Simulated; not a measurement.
Species: the uranium ion U+. Configuration: [Xe] 4f14 5d10 5f4 6s1 6p6 7s2 (not the ground configuration). Method: scalar-relativistic Kohn-Sham, LDA (Slater exchange, Perdew-Wang correlation), spin-polarised, spherical densities, finite nucleus; open shells are filled with parallel spins first (spin-orbit coupling, left out, can overturn this in heavy ions); Fermi nuclear charge, rms radius 5.8571 fm; computed with a radial shooting solver on a logarithmic mesh with Libxc functionals.

Unscreened Slater integrals over Kohn-Sham orbitals (hartree). They are taken over the spin-up orbitals.

integral,value
"F0(7s,7s)",0.24873
"F0(7s,5f)",0.30951
"G3(7s,5f)",0.024418
"F0(7s,6p)",0.30189
"G1(7s,6p)",0.031323
"F0(7s,6s)",0.30933
"G0(7s,6s)",0.013486
"F0(5f,5f)",0.63159
"F2(5f,5f)",0.30929
"F4(5f,5f)",0.19966
"F6(5f,5f)",0.14568
"F0(5f,6p)",0.54495
"F2(5f,6p)",0.25430
"G2(5f,6p)",0.18602
"G4(5f,6p)",0.13458
"F0(5f,6s)",0.61715
"G3(5f,6s)",0.20846
"F0(6p,6p)",0.50104
"F2(6p,6p)",0.27399
"F0(6p,6s)",0.54622
"G1(6p,6s)",0.34105
"F0(6s,6s)",0.61277

Derived for the open shells (J is the average intra-shell exchange parameter used in DFT+U). 5f: F4/F2 = 0.646, F6/F2 = 0.471, J = (286 F2 + 195 F4 + 250 F6)/6435 = 0.02546 hartree.

The run behind this needed 0.64 s of wall time on one thread (processor not recorded).
